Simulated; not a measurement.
Reaction (redistribution): `[NH2][GaH][OH]` + `BNC` → `[NH2][GaH2]` + `CNBO`

Computed with an electronic-structure code on PBE0-D4/def2-TZVP structures; ΔE is electronic, products minus reactants. CCSD(T)/CBS adds triple-zeta CCSD(T) − MP2 to the extrapolated MP2 energy (def2 sets, frozen cores). DFT in def2-TZVPP. B3LYP here is the variant with VWN-RPA as its local correlation; programs differ in this. For Ga outer-core shells are correlated without core-valence functions, which leaves a few kJ/mol of doubt a bond. Scalar relativity is left out up to krypton. One conformer a species, not always the lowest.

`[NH2][GaH][OH]`:

Z-matrix (Å, degrees):
```
N
Ga 1 1.813
H 1 1.005 2 123.2
H 1 1.005 2 124.9 3 180.0
O 2 1.789 1 117.7 3 -180.0
H 2 1.547 1 124.0 3 0.0
H 5 0.959 2 114.5 1 0.0
```

`BNC`:

Z-matrix (Å, degrees):
```
C
N 1 1.444
H 1 1.090 2 109.0
H 1 1.094 2 111.6 3 119.5
H 1 1.094 2 111.6 3 -119.5
B 2 1.383 1 126.9 3 0.1
H 2 1.008 1 113.9 3 -179.9
H 6 1.197 2 118.8 1 180.0
H 6 1.199 2 118.9 1 -0.0
```

`[NH2][GaH2]`:

Z-matrix (Å, degrees):
```
N
Ga 1 1.813
H 1 1.006 2 124.1
H 1 1.006 2 124.0 3 -180.0
H 2 1.561 1 116.7 3 -180.0
H 2 1.561 1 116.7 3 0.0
```

`CNBO`:

Z-matrix (Å, degrees):
```
C
N 1 1.440
H 1 1.095 2 112.0
H 1 1.091 2 109.1 3 119.3
H 1 1.095 2 112.0 3 -121.5
B 2 1.395 1 126.3 3 -119.4
H 2 1.009 1 115.2 3 60.6
O 6 1.374 2 118.7 1 -180.0
H 6 1.203 2 119.7 1 0.0
H 8 0.957 6 112.4 2 -180.0
```

(1) Is it downhill or uphill in electronic energy at CCSD(T)/CBS, and by how much? (Estimate.)

(2) What do these levels give: B3LYP-D4, r2SCAN0-D4, CAM-B3LYP-D4, B3LYP, CAM-B3LYP, CCSD/CBS(def2)? (Best estimate.)

Largest T1 diagnostic among the species: 0.014.

## Answers

(1) The program gave: Downhill: ΔE = -11.4 kcal/mol.

(2) The calculation gave: B3LYP-D4 -13.1, r2SCAN0-D4 -13.9, CAM-B3LYP-D4 -13.6, B3LYP -13.2, CAM-B3LYP -13.7, CCSD/CBS(def2) -11.8 kcal/mol.

In def2-TZVPP, CCSD(T) changes the Hartree–Fock value by +1.9 kcal/mol (the triples alone add +0.3 kcal/mol) and MP2 changes it by +2.7 kcal/mol. From BLYP to BHLYP (50 % exact exchange), in def2-TZVPP and without D4, ΔE moves by −1.2 kcal/mol.

Wall times of runs on species here (6 to 10 atoms): PBE0-D4/def2-TZVPP single point (4 runs), 0.45 to 1.8 s each; CAM-B3LYP-D4/def2-TZVPP single point (4 runs), 0.5 to 2 s each; B3LYP-D4/def2-TZVPP single point (4 runs), 0.6 to 2.4 s each; PBE0-D4/def2-TZVP relaxation (4 runs), 2.3 to 12 s each; CCSD(T)/def2-TZVPP single point (4 runs), 2.7 to 26 s each; PBE0-D4/def2-TZVP vibrational analysis (4 runs), 11 to 56 s each. They ran on 2 to 4 threads of various AMD EPYC and Arm Neoverse processors (where recorded). Some hosts were shared with other jobs. The program was a development build.
